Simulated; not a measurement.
The table gives one normalised radial function P(r) = r R(r) of Np4+ in [Rn] 5f3 (r in bohr). Calculated with a radial shooting solver on a logarithmic mesh with Libxc functionals: scalar-relativistic Kohn-Sham, Slater X-alpha with alpha = 0.667, spin-polarised, spherical densities, finite nucleus; open shells are filled with parallel spins first (spin-orbit coupling, left out, can overturn this in heavy ions); Fermi nuclear charge, rms radius 5.7436 fm.

| r | P |
|---|---|
| 0.002004 | 0.0002 |
| 0.002694 | 0.0004 |
| 0.003622 | 0.0008 |
| 0.004831 | 0.0018 |
| 0.006496 | 0.0038 |
| 0.008664 | 0.0079 |
| 0.01165 | 0.0167 |
| 0.01554 | 0.0336 |
| 0.02089 | 0.0664 |
| 0.02786 | 0.1225 |
| 0.03745 | 0.2142 |
| 0.04996 | 0.3344 |
| 0.06716 | 0.4564 |
| 0.08958 | 0.4924 |
| 0.1204 | 0.3280 |
| 0.1619 | -0.0854 |
| 0.216 | -0.5495 |
| 0.2904 | -0.6856 |
| 0.3873 | -0.2175 |
| 0.5207 | 0.6359 |
| 0.6945 | 1.2088 |
| 0.9337 | 1.1461 |
| 1.245 | 0.6826 |
| 1.674 | 0.2527 |
| 2.233 | 0.0578 |
| 3.002 | 0.0066 |
| 4.004 | 0.0004 |
| 5.384 | 0.0000 |

Which n and l does it have? It may be an empty orbital.

Answer. n = 5, l = 2: the number of nodes gives n - l - 1 = 2, the rise at small r (about r^(l+1), flatter next to the nucleus through relativity) gives l, and the extent must fit the shell. The curve is that of 5d up; the table hardly tells the two spins apart. 5d up: eigenvalue -142.67 eV, 2 radial nodes at r = 0.154, 0.420 bohr, <r> = 0.860 bohr, 90 % of the charge inside 1.25 bohr.

Timing: the calculation behind this needed 0.4 s on one thread (processor not recorded).
